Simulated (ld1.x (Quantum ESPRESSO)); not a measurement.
Logarithmic derivatives: Hf (Z = 72), TM

Hf, norm-conserving Troullier–Martins (Kleinman–Bylander form), made with ld1.x (Quantum ESPRESSO) 7.5 (LDA (PZ), scalar-relativistic). Core [Kr] 4d10, reference 4f14 5s2 5p6 5d2 6s2 6p0. Waves: 5p (bound): rc 2.05 bohr; 5d (bound): rc 3.05 bohr; 4f (bound): rc 0.55 bohr; 5s (bound): rc 1.15 bohr. Local part: the s channel. Core correction: a·sin(br)/r model core, default radius (core density twice the valence density).

Occupied shells without a wave of their own: 6s. They enter only through the test configuration that unscreens the potential, and ld1.x also counts them in the model core charge.

The phase is arctan(r·u′/u) with u = r·R(r), unwrapped; energies in Ry, scanned from -7 to 5 Ry. A pole is an energy at which the radial function vanishes at the test radius. The pseudo phase is shifted by a multiple of π to meet the all-electron one at the reference energy, and phase errors are pseudo minus all-electron; the curves can meet again beyond the range given. Levels narrower than the energy grid can be missing from the lists of poles. n/a: not evaluated, since a narrow level or a reset projector energy made the automatic matching unsafe.

```csv
channel,radius (bohr),reference energy (Ry),"poles, all-electron","poles, pseudo",unbroken range about the reference energy with phases within 0.05 rad,phase error 1 Ry above the reference energy (rad)
s,3.29,-4.94,0.80,0.77,n/a,n/a
p,3.29,-2.62,"-2.60, 1.90","-2.60, 1.83",below 0.1,-0.000
d,3.29,-0.21,"0.12, 3.93","0.12, 4.20",below 1.4,+0.007
f,3.29,-1.25,2.60,2.66,n/a,n/a
```

A Bessel basis up to 400 Ry misses an occupied level by 1.35 Ry, so cutoffs and ghosts were not judged. ld1.x takes every shell without a wave as core, so the model core holds the 6s electrons as well and exchange and correlation see them twice. This cancels in the reference configuration, but the file is broken for other ones, and its errors say nothing about a proper core correction.

Phases in the p channel:

```csv
E (Ry),all-electron,pseudo
-7.00,1.452,1.452
-6.74,1.449,1.449
-6.48,1.446,1.446
-6.22,1.444,1.444
-5.96,1.440,1.440
-5.70,1.437,1.437
-5.44,1.434,1.434
-5.18,1.430,1.430
-4.92,1.425,1.425
-4.66,1.421,1.421
-4.40,1.415,1.415
-4.14,1.410,1.410
-3.88,1.403,1.403
-3.62,1.395,1.395
-3.36,1.384,1.384
-3.10,1.370,1.370
-2.84,1.336,1.336
-2.58,-1.644,-1.644
-2.32,-1.760,-1.760
-2.06,-1.787,-1.788
-1.80,-1.811,-1.811
-1.54,-1.837,-1.837
-1.28,-1.871,-1.871
-1.02,-1.916,-1.917
-0.76,-1.982,-1.984
-0.50,-2.092,-2.096
-0.24,-2.301,-2.313
0.02,-2.777,-2.814
0.28,-3.616,-3.667
0.54,-4.170,-4.199
0.80,-4.412,-4.429
1.06,-4.535,-4.548
1.32,-4.611,-4.622
1.58,-4.663,-4.673
1.84,-4.704,-4.713
2.10,-4.737,-4.748
2.36,-4.768,-4.779
2.62,-4.798,-4.812
2.88,-4.830,-4.847
3.14,-4.867,-4.891
3.40,-4.914,-4.948
3.66,-4.979,-5.036
3.92,-5.083,-5.194
4.18,-5.283,-5.557
4.44,-5.768,-6.421
4.70,-6.697,-7.162
4.96,-7.264,-7.453
```

The calculation behind this took 3 s on one thread (processor not recorded).
